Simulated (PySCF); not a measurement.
Al2F2H4O4, neutral, multiplicity 1.

```xyz
12

Al    -0.0036    -1.4009     0.0000
Al     0.0036     1.4009     0.0000
F      0.0000     0.0000    -1.1710
O      1.5330    -2.1046     0.0000
H      1.7043    -3.0460     0.0000
O     -1.4387    -2.2879     0.0000
H     -2.3399    -1.9672     0.0000
F      0.0000     0.0000     1.1710
O      1.4387     2.2879     0.0000
H      2.3399     1.9672     0.0000
O     -1.5330     2.1046     0.0000
H     -1.7043     3.0460     0.0000
```
Charge 0, spin multiplicity 1.

The structure is a stationary point at PBE0-D3(BJ)/def2-SVP. The isomer is the one that the SMILES or the coordinates give; other isomers of the formula were not compared. One conformer was computed; it need not be the lowest.

Level of theory: HF/pcSseg-1 run with PySCF. Non-relativistic, no solvent.

Computed absolute GIAO shielding of each atom: isotropic value and principal components (ppm):
| atom | σ(iso) | σ11 | σ22 | σ33 | span |
|---|---|---|---|---|---|
| Al1 | 545.2 | 484.1 | 518.2 | 633.4 | 149.3 |
| Al2 | 545.2 | 484.1 | 518.2 | 633.4 | 149.3 |
| F3 | 391.9 | 363.4 | 397.4 | 415.0 | 51.6 |
| O4 | 346.6 | 324.0 | 334.8 | 380.9 | 56.9 |
| H5 | 30.1 | 21.0 | 22.7 | 46.5 | 25.6 |
| O6 | 346.4 | 319.2 | 329.5 | 390.5 | 71.3 |
| H7 | 30.0 | 20.6 | 23.6 | 45.7 | 25.1 |
| F8 | 391.9 | 363.4 | 397.4 | 415.0 | 51.6 |
| O9 | 346.4 | 319.2 | 329.5 | 390.5 | 71.3 |
| H10 | 30.0 | 20.6 | 23.6 | 45.7 | 25.1 |
| O11 | 346.6 | 324.0 | 334.8 | 380.9 | 56.9 |
| H12 | 30.1 | 21.0 | 22.7 | 46.5 | 25.6 |
